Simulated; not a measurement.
Problem. Lv, configuration [Rn] 5f14 6d10 7s2 7p2 6f2 (a chosen configuration; the ground configuration is not known). All-electron calculation, Dirac Kohn-Sham, BLYP, spin-unpolarised, spherical densities, point nucleus; open shells are shared between the two j in proportion to 2j + 1. Program: a radial shooting solver on a logarithmic mesh with Libxc functionals. Some entries of the table are withheld. Estimate them.

orbital      occ.  eigenvalue (eV)  <r^2> (bohr^2)
1s1/2           2        -213610.5       0.0001205
2s1/2           2        -44256.77             (1)
2p1/2           2        -42853.86        0.001087
2p3/2           4        -29400.49        0.002243
3s1/2           2              (2)         0.01145
3p1/2           2        -11351.48         0.01001
3p3/2           4        -8072.712         0.01604
3d3/2           4        -7263.612         0.01168
3d5/2           6        -6737.611         0.01318
4s1/2           2        -3490.816             (3)
4p1/2           2        -3206.989         0.05016
4p3/2           4        -2261.335         0.07416
4d3/2           4        -1864.477         0.06991
4d5/2           6        -1720.156         0.07652
4f5/2           6        -1200.824         0.06468
4f7/2           8        -1157.866         0.06754
5s1/2           2        -952.6208          0.1973
5p1/2           2        -826.7960          0.2046
5p3/2           4        -548.7213          0.2975
5d3/2           4        -378.6923          0.3301
5d5/2           6        -340.9329          0.3611
6s1/2           2        -201.8826          0.7825
6p1/2           2        -154.9752          0.8823
5f5/2           6        -137.9714             (4)
5f7/2           8        -129.4558             (5)
6p3/2           4         -91.4327           1.371
6d3/2           4         -38.9774           2.077
6d5/2           6         -33.3454           2.361
7s1/2           2         -30.9246           4.070
7p1/2    0.666667         -19.3804             (6)
7p3/2     1.33333         -11.3533             (7)
6f5/2    0.857143          -0.3868             (8)
6f7/2     1.14286          -0.3772             (9)

Solution. 
(1) 2s1/2 <r^2> (bohr^2): 0.001705
(2) 3s1/2 eigenvalue (eV): -11957.81
(3) 4s1/2 <r^2> (bohr^2): 0.05162
(4) 5f5/2 <r^2> (bohr^2): 0.4661
(5) 5f7/2 <r^2> (bohr^2): 0.4881
(6) 7p1/2 <r^2> (bohr^2): 5.509
(7) 7p3/2 <r^2> (bohr^2): 9.513
(8) 6f5/2 <r^2> (bohr^2): 117.3
(9) 6f7/2 <r^2> (bohr^2): 121.3

The calculation behind this took 0.36 s on one thread (processor not recorded).
